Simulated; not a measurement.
Someone proposes this structure and relaxes it. Diphosphane (intended: SMILES PP), flat 2D drawing taken as the geometry.

```xyz
6

P     -1.0836     0.0000     0.0000
P      1.0836     0.0000     0.0000
H     -1.7803     1.2067     0.0000
H     -1.7806    -1.2073     0.0000
H      1.7802    -1.2066     0.0000
H      1.7807     1.2073     0.0000
```
Charge 0, spin multiplicity 1.

Question: Describe the outcome of relaxing it with PBE-D3(BJ)/def2-TZVP, restricted as run.

Answer: After 4 energy evaluations the energy has fallen by 0.71 kJ/mol and the intended bonds are there. The end point (D2h): saddle of order 3, 1162i, 976i, 846i cm⁻¹. The lowest imaginary mode moves mainly H4, H3, H6, H5. The symmetry of the start probably held the run here.
Pushed off the saddle, the structure relaxes by a further 308.8 kJ/mol and now the bonds are those of the previous point (now against before: P–P 2.28 against 2.15 Å; sorted bond angles differing by up to 30°; H–P–P–H torsions 0/92° against 0/180°). The end point (C2v): first-order saddle, 275i cm⁻¹. The lowest imaginary mode moves mainly H4, H3, H6, H5.
Followed downhill from there, the structure relaxes by a further 17.32 kJ/mol and now the bonds are those of the previous point (now against before: P–P 2.23 against 2.28 Å; H–P–P–H torsions 15/79/173° against 0/92°). The end point (C2): minimum.

Final geometry:
```xyz
6

P     -1.0985     0.2035    -0.3674
P      1.0985    -0.2035    -0.3674
H     -1.2967     0.4226     1.0323
H     -1.4548    -1.1787    -0.2779
H      1.2967    -0.4225     1.0323
H      1.4548     1.1787    -0.2779
```

Bonds are judged by distance (1.2 times the sum of covalent radii, 1.32 for bridging hydrogen, 1.5 where pieces are held stiffly; atoms across a flat four-ring of two O, N, S or halogen bridges, and doubly bridged s-block atoms, are not joined).
